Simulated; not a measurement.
A CCSD(T) single point on CH₇BSSi, SMILES `[SiH3]CBS`.

```yaml
crystal:
  periodic: [false, false, false]
  atoms:
    - {symbol: Si, position_ang: [-0.856271, 1.214136, 0.068168]}
    - {symbol: C, position_ang: [0.350449, -0.068542, 0.746486]}
    - {symbol: B, position_ang: [1.121640, -0.711410, -0.429996]}
    - {symbol: S, position_ang: [0.615941, -2.180347, -1.303410]}
    - {symbol: H, position_ang: [-1.916811, 0.541650, -0.727155]}
    - {symbol: H, position_ang: [-1.494785, 1.952344, 1.190523]}
    - {symbol: H, position_ang: [-0.152414, 2.190608, -0.803566]}
    - {symbol: H, position_ang: [-0.247059, -0.776336, 1.329274]}
    - {symbol: H, position_ang: [1.019026, 0.475052, 1.421534]}
    - {symbol: H, position_ang: [2.107727, -0.208715, -0.883845]}
    - {symbol: H, position_ang: [-0.481943, -2.485543, -0.587413]}
basis:
  gaussian: {orbitals: def2-TZVPP}
correlation: {method: ccsd_t}
output: {orbitals: {seedname: orbitals}}
```

```sh
$ dft run in.yaml --threads 2 --pin off --events-out ev --progress --plain --max-ram 4352MiB
```

Log, shortened:

```
Functional definition: HF
1386 factors; integrals over basis functions are off by at most 6.7e-4 eV
mean field evaluation 1: about -20491.7168 eV, gradient 2.9e1 eV
mean field evaluation 2: about -20491.9192 eV, gradient 2.9e1 eV
mean field evaluation 4: about -20494.7888 eV, gradient 3.6e0 eV
mean field evaluation 8: about -20494.8479 eV, gradient 2.3e-1 eV
mean field -20494.84824432 eV, -753.1717810718 hartree, gradient 7.2e-6 eV, S^2 0.000000; 0 other end points of the search recorded, 0 dependent functions left out
12 core orbitals not correlated: weight in the atoms' cores, before any rotation towards them, 1.000 or more for the frozen orbitals, at most 0.000 for the correlated occupied ones
reference -20494.84824432 eV, -753.1717810718 hartree; 12, 12 occupied and 220, 220 virtual orbitals, 1386 factors
second order -15.94698776 eV of doubles, -0.00000000 eV of singles
cycle   1  -17.03975375 eV  change    -1.1e0 eV  update   9.3e-2
cycle   2  -17.52550670 eV  change   -4.9e-1 eV  update   2.8e-2
cycle   3  -17.59842637 eV  change   -7.3e-2 eV  update   1.3e-2
cycle   4  -17.59158178 eV  change    6.8e-3 eV  update   4.2e-3
cycle   5  -17.59013924 eV  change    1.4e-3 eV  update   1.8e-3
cycle   6  -17.58999950 eV  change    1.4e-4 eV  update   6.2e-4
cycle   7  -17.59001650 eV  change   -1.7e-5 eV  update   2.1e-4
cycle   8  -17.59009218 eV  change   -7.6e-5 eV  update   7.7e-5
cycle   9  -17.59010017 eV  change   -8.0e-6 eV  update   2.5e-5
perturbative correction -0.72312704 eV, -0.0265744287 hartree
Total energy: -20513.16147154 eV, -753.8447797589 hartree
```

Run time 7.6 min (2 threads of an Arm Neoverse V1 on a shared host); peak host memory 1.9 GiB.

MP2 recovers 87.1 % of the CCSD(T) correlation energy and the triples give 3.9 %; T1 = 0.0130.
